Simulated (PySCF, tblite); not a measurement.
Isomers of C7H13N3. Method: GFN2-xTB as coded in tblite; computed harmonic values from a numerical Hessian at the method's own geometry, unscaled. Against measured fundamentals such values can be off by several per cent, at times by over 20. One conformer each.

Electronic energies: PBE0/pcSseg-1 single points on the GFN2-xTB geometries (PySCF, gas phase).

```tsv
SMILES	electronic energy, lowest = 0 (kcal/mol)
Cc1nn(C(C)C)nc1C	0.0
CCC(C)(C)n1cnnc1	6.6
Cc1cnnn1CC(C)C	11.7
```

Q: How do GFN2-xTB zero-point energies change the relative energies?

A: 
```tsv
SMILES	ZPE (kcal/mol)	of it from modes above 1550 cm⁻¹	electronic (kcal/mol)	with ZPE, lowest = 0 (kcal/mol)	lowest mode (cm⁻¹)	rings
Cc1nn(C(C)C)nc1C	122.7	56.3	0.0	0.0	27	1
CCC(C)(C)n1cnnc1	123.7	56.8	6.6	7.6	38	1
Cc1cnnn1CC(C)C	123.3	58.5	11.7	12.3	37	1
```

The zero-point energies span 1.0 kcal/mol, from `Cc1nn(C(C)C)nc1C` to `CCC(C)(C)n1cnnc1`. The order is unchanged.

Q: And how do the electronic energies of GFN2-xTB itself compare?

A: `Cc1nn(C(C)C)nc1C` 0.0; `CCC(C)(C)n1cnnc1` 1.1; `Cc1cnnn1CC(C)C` 9.5 kcal/mol, lowest = 0. Against the energies above, taken from the same isomer `Cc1nn(C(C)C)nc1C`, the largest difference is 5.5 kcal/mol.

Q: What do entropy and thermal enthalpy add at 298.15 K and 1 bar (rigid rotor, harmonic oscillator, one conformer each)?

A: 
```tsv
SMILES	point group	symmetry number	S (cal/(mol K))	H − H(0) (kcal/mol)	ZPE + H − H(0) − TS (kcal/mol)
Cc1nn(C(C)C)nc1C	Cs	1	106.6	7.87	98.7
CCC(C)(C)n1cnnc1	C1	1	99.9	7.17	101.0
Cc1cnnn1CC(C)C	C1	1	102.6	7.40	100.1
```

Time and hardware: 3 of the runs behind this (PBE0/pcSseg-1 NMR shielding; inputs of 23 atoms) took 2.2 to 3.1 min of wall time each, on one thread (processor not recorded).
